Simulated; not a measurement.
Isolated molecules relaxed with PBE0-D4/def2-TZVP; ΔE leaves out vibrations. CCSD(T)/CBS is the MP2 limit (def2-TZVPP, def2-QZVPP) plus CCSD(T) − MP2 in def2-TZVPP, frozen cores. DFT in def2-TZVPP. B3LYP here is the variant with VWN-RPA as its local correlation; programs differ in this. Scalar relativity is left out up to krypton. One conformer a species, not always the lowest.

Consider the substitution at a C–C bond: `C[CH](Cl)[ZnH]` + `NC(O)(F)F` → `COC(N)(F)F` + `Cl[CH2][ZnH]`.

```
             level  ΔE (kJ/mol)  difference from CCSD(T)/CBS
            PBE-D4         47.5                          1.0
         r2SCAN-D4         45.6                         -0.9
           PBE0-D4         47.4                          0.9
          B3LYP-D4         41.9                         -4.6
           ωB97X-V         40.4                         -6.1
           ωB97M-V         43.8                         -2.7
            B2PLYP         42.8                         -3.7
               PBE         46.1                         -0.4
            r2SCAN         45.5                         -1.0
              PBE0         46.3                         -0.2
             B3LYP         39.5                         -7.0
     HF/def2-TZVPP         33.5                        -13.0
    MP2/def2-TZVPP         51.1                          4.6
SCS-MP2/def2-TZVPP         45.3                         -1.2
   CCSD/def2-TZVPP         43.6                         -2.9
CCSD(T)/def2-TZVPP         45.0                         -1.5
     HF/def2-QZVPP         32.7                        -13.8
    MP2/def2-QZVPP         51.7                          5.2
SCS-MP2/def2-QZVPP         46.0                         -0.5
      HF/CBS(def2)         32.6                        -13.9
     MP2/CBS(def2)         52.6                          6.1
    CCSD/CBS(def2)         45.1                         -1.4
       CCSD(T)/CBS         46.5                            0
```

Largest T1 diagnostic among the species: 0.014.

In def2-TZVPP, CCSD(T) changes the Hartree–Fock value by +11.5 kJ/mol (the triples alone add +1.4 kJ/mol) and MP2 changes it by +17.6 kJ/mol.

CCSD(T)/CBS has its own doubt, a few kJ/mol, so smaller differences from it don't rank the levels.

Wall times of runs on species here (6 to 11 atoms): PBE-D4/def2-TZVPP single point (4 runs), 2.1 to 2.7 s each; B3LYP-D4/def2-TZVPP single point (4 runs), 3.9 to 5.5 s each; wB97X-V/def2-TZVPP single point (4 runs), 7 to 8.5 s each; wB97M-V/def2-TZVPP single point (4 runs), 9.5 to 12 s each; PBE0-D4/def2-TZVP relaxation (4 runs), 14 to 26 s each; CCSD(T)/def2-TZVPP single point (2 runs), 2.2 to 2.9 min each. They ran on 2 to 4 threads of various Arm Neoverse and Intel Xeon processors. The hosts were shared with other jobs. The program was a development build.
